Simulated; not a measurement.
Values are calculated unless marked as measured or tabulated.
Am15+, 80 electrons, occupied as [Hg].

Code: a radial shooting solver on a logarithmic mesh with Libxc functionals. Model: Dirac Kohn-Sham, relativistic LDA (MacDonald-Vosko exchange, VWN5 correlation), spin-unpolarised, spherical densities, finite nucleus; Fermi nuclear charge, rms radius 5.9048 fm.

Energy parts (eV):
total: -825699.27
kinetic: 1023007.55
electron-nucleus: -2122013.47
Hartree: 284334.46
exchange-correlation: -11027.82

Orbitals (lengths in bohr, moments of r in powers of bohr; <r^-3> diverges for s and p1/2; r(90%) holds 90 % of the orbital's charge):
orbital  occ.  eigenvalue (eV)  <r^-3>  r(90%)      <r^2>       <r^4>
1s1/2       2        -124355.4       -  0.0243  0.0002416   1.685e-07
2s1/2       2        -23759.06       -  0.0857   0.003536  0.00002245
2p1/2       2        -22980.50       -  0.0740   0.002416  0.00001268
2p3/2       4        -18559.78   39290  0.0881   0.003575  0.00002513
3s1/2       2        -6272.077       -   0.208    0.02286   0.0007946
3p1/2       2        -5910.500       -   0.200    0.02043   0.0006678
3p3/2       4        -4881.708    9891   0.226    0.02648    0.001098
3d3/2       4        -4304.590    1772   0.202    0.01976   0.0006866
3d5/2       6        -4098.217    1340   0.209    0.02136   0.0007905
4s1/2       2        -1829.896       -   0.437     0.1050     0.01579
4p1/2       2        -1663.872       -   0.438     0.1041     0.01588
4p3/2       4        -1390.051    2666   0.490     0.1307     0.02483
4d3/2       4        -1124.280   452.2   0.494     0.1286     0.02537
4d5/2       6        -1074.039   332.3   0.510     0.1368     0.02865
4f5/2       6        -722.8440   84.26   0.509     0.1270     0.02829
4f7/2       8        -709.2655   78.55   0.517     0.1309     0.02997
5s1/2       2        -617.1332       -   0.874     0.4311      0.2578
5p1/2       2        -549.7593       -   0.908     0.4602      0.2977
5p3/2       4        -479.0289   693.7    1.01     0.5681      0.4513
5d3/2       4        -377.5330   103.8    1.10     0.6685      0.6429
5d5/2       6        -366.1365   76.04    1.13     0.7061      0.7156
6s1/2       2        -280.0235       -    1.63      1.545       3.195

The highest occupied level is 6s1/2 at -280.02 eV. For comparison, the ionisation energy in NIST's Atomic Spectra Database is 284 eV (theoretical). In exact Kohn-Sham theory the highest level is minus the ionisation energy; the functional's error, spin-orbit coupling or QED terms that a run lacks, the filling of open shells and the uncertainty of a tabulated value can all part the two. Summed over all electrons, <r^2> = 18.57 bohr^2, which gives a Langevin (diamagnetic) susceptibility term of -14.7 x 10^-6 cm^3/mol.

The calculation behind this took 0.17 s of wall time on one thread (processor not recorded).
